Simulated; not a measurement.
Spin states of CrH2, started bent 150. Each multiplicity (3, 5) was relaxed separately, from its own PBE0/def2-TZVP geometry; that of the triplet:

```xyz
3

Cr    -0.0154     0.0245    -0.6203
H      1.3371     0.0333     0.2789
H     -1.3216    -0.0577     0.3413
```

Charge 0. Energies are electronic, without zero-point terms. Runs at multiplicity 1, 7 are not shown (unconverged, doubtful or too high), so this orders the listed states alone. The multiplicity alone is fixed; the spatial state is the one that the search reached.

Results with frozen-core CCSD(T)/def2-TZVP (unrestricted):

```tsv
state	ΔE (kcal/mol)	<S²> of the reference	point group	bonding	Hessian
triplet	23.1	3.01	C2v	same bonds, bent, 114°	minimum
quintet	0.0	6.06	C2v	same bonds, bent, 114°	minimum
```

- triplet: distances Cr1–H2 1.645 Å, Cr1–H3 1.645 Å; angles at Cr1 114°.
- quintet: distances Cr1–H2 1.646 Å, Cr1–H3 1.646 Å; angles at Cr1 114°.

Frozen core orbitals: 5, fewer than the noble-gas cores hold.
triplet: <S²> of the reference determinant is 3.01 against 2.00 for a pure state, so the energy is that of a mixture of spin states.
triplet: The T1 diagnostic is 0.053, a warning sign for a single-reference method.
